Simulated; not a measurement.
Sg5+, 101 electrons, occupied as [Rn] 5f14 6d1.

All-electron calculation, Dirac Kohn-Sham, LDA (Slater exchange, Perdew-Wang correlation), spin-unpolarised, spherical densities, point nucleus; open shells fill j = l - 1/2 first. Program: a radial shooting solver on a logarithmic mesh with Libxc functionals.

Energy parts (hartree):
part                        energy
total                  -40803.4650
kinetic                 55791.0632
electron-nucleus      -110592.4367
Hartree                 14606.4452
exchange-correlation     -608.5366

Orbitals (lengths in bohr, moments of r in powers of bohr; <r^-3> diverges for s and p1/2; r(90%) holds 90 % of the orbital's charge):
orbital,occ.,eigenvalue (hartree),r(90%),<r>,<r^-3>,<r^4>,small-component weight
1s1/2,2,-6095.806,0.0205,0.01082,-,8.697e-08,1.81e-01
2s1/2,2,-1207.895,0.0715,0.04453,-,0.00001087,4.39e-02
2p1/2,2,-1168.787,0.0610,0.03521,-,5.915e-06,4.40e-02
2p3/2,4,-875.2385,0.0775,0.04758,59850,0.00001510,3.45e-02
3s1/2,2,-319.6023,0.174,0.1173,-,0.0003893,1.53e-02
3p1/2,2,-302.0879,0.167,0.1092,-,0.0003215,1.53e-02
3p3/2,4,-231.9809,0.197,0.1313,15830,0.0006328,1.24e-02
3d3/2,4,-206.3562,0.175,0.1122,2858,0.0003856,1.24e-02
3d5/2,6,-193.6176,0.183,0.1184,1994,0.0004609,1.17e-02
4s1/2,2,-89.56187,0.362,0.2523,-,0.007438,5.86e-03
4p1/2,2,-81.41679,0.361,0.2488,-,0.007323,5.75e-03
4p3/2,4,-61.88468,0.418,0.2900,4508,0.01322,4.65e-03
4d3/2,4,-49.64890,0.417,0.2822,788.0,0.01282,4.43e-03
4d5/2,6,-46.33319,0.432,0.2935,531.4,0.01487,4.20e-03
4f5/2,6,-30.20758,0.419,0.2739,141.6,0.01287,3.85e-03
4f7/2,8,-29.25586,0.426,0.2792,129.6,0.01379,3.75e-03
5s1/2,2,-23.25607,0.712,0.5050,-,0.1136,2.14e-03
5p1/2,2,-19.78898,0.735,0.5173,-,0.1282,2.02e-03
5p3/2,4,-14.43161,0.854,0.6018,1227,0.2347,1.59e-03
5d3/2,4,-9.51843,0.936,0.6468,188.6,0.3349,1.35e-03
5d5/2,6,-8.74382,0.976,0.6741,124.2,0.3956,1.26e-03
6s1/2,2,-5.32745,1.52,1.074,-,2.336,5.66e-04
6p1/2,2,-4.20178,1.66,1.167,-,3.340,4.77e-04
6p3/2,4,-3.23045,1.99,1.395,211.0,6.771,3.35e-04
5f5/2,6,-3.14826,1.30,0.8458,21.39,1.271,8.09e-04
5f7/2,8,-3.01055,1.34,0.8680,19.09,1.421,7.72e-04
6d3/2,1,-1.96807,2.56,1.764,21.61,18.25,2.02e-04
6d5/2,0,-1.88053,2.66,1.841,14.07,21.44,1.86e-04

The highest occupied level is 6d3/2 at -53.554 eV. Summed over all electrons, <r^2> = 40.96 bohr^2, which gives a Langevin (diamagnetic) susceptibility term of -32.4 x 10^-6 cm^3/mol. For comparison, the ionisation energy in NIST's Atomic Spectra Database is 59.3 eV (semi-empirical). In exact Kohn-Sham theory the highest level is minus the ionisation energy, but local and semilocal functionals leave it too shallow, through self-interaction and a potential that decays too fast; potentials with the right tail come closer. The density falls to 0.001 e/bohr^3 at r = 3.07 bohr.

Beside tabulated values, note that spin-unpolarised runs miss the spin-polarisation part of the exchange energy of open shells.

Time and hardware: the run behind this needed 0.34 s of wall time on one thread (processor not recorded).
